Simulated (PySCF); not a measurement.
Relativistic effects on the NMR shieldings of `[O+]#[C-]->[Mo](<-[C-]#[O+])(<-[C-]#[O+])(<-[C-]#[O+])(<-[C-]#[O+])<-[C-]#[O+]`, C6MoO6

Geometry:
| atom | x (Å) | y (Å) | z (Å) |
| --- | --- | --- | --- |
| Mo1 | 0.002 | 0.001 | 0.002 |
| C2 | -0.014 | 0.001 | 1.982 |
| O3 | -0.033 | 0.006 | 3.116 |
| C4 | 0.008 | 0.010 | -1.978 |
| O5 | 0.007 | 0.023 | -3.112 |
| C6 | 1.982 | 0.003 | 0.003 |
| O7 | 3.117 | -0.003 | -0.007 |
| C8 | -1.977 | -0.014 | -0.012 |
| O9 | -3.112 | -0.028 | -0.024 |
| C10 | -0.006 | 1.980 | 0.007 |
| O11 | -0.011 | 3.115 | 0.013 |
| C12 | 0.014 | -1.979 | 0.003 |
| O13 | 0.025 | -3.114 | 0.008 |

Method: GIAO shieldings at PBE/pcJ-1 (dyall-v2z on Mo), gas phase, finite nuclei, structure from GFN2-xTB; PySCF 2.14 with density-fitted X2C routines. The geometry comes from tight binding, so the shape of the complex may be an artefact.

Equivalent atoms are averaged.

Isotropic shieldings, spin-free X2C:
```json
{"atoms": "Mo1", "σ (ppm)": "1712"}
{"atoms": "O3/O5/O7/O9/O11/O13", "σ (ppm)": "-72.3"}
{"atoms": "C2/C4/C6/C8/C10/C12", "σ (ppm)": "-20.0"}
```

Question: Give the shieldings of the two-component calculation and the changes.

Answer: 
| atoms | place against the nearest atom past Zn | spin change | σ, full (ppm) |
| --- | --- | --- | --- |
| Mo1 | itself | +466 | 2178 |
| O3/O5/O7/O9/O11/O13 | 2 bonds away | +2.5 | -69.8 |
| C2/C4/C6/C8/C10/C12 | bonded | +5.2 | -14.8 |

Spin change: spin–orbit X2C less spin-free X2C; at a heavy nucleus it also holds the spin-dependent field terms, which shield all compounds of the element alike (a few ppm at F already). At C2/C4/C6/C8/C10/C12 (bonded): shielded by 5.2 ppm, so its chemical shift falls against a spin-free estimate.

Question: How much does spin–orbit coupling lower the total energy, and what happens to the HOMO–LUMO gap?

Answer: With screened-nuclear spin–orbit coupling the energy falls by 7.2 eV, nearly all of it in the cores of the heavy atoms; the gap goes from 3.97 to 3.92 eV.

Time and hardware: of two timed runs behind this (PBE/pcJ-1 Mo:dyall-v2z NMR shielding; inputs of 13 atoms), the shorter took 2 min of wall time and the longer 5.8 min, on one thread of Arm Neoverse V1. The hosts were shared, so the times are rough.
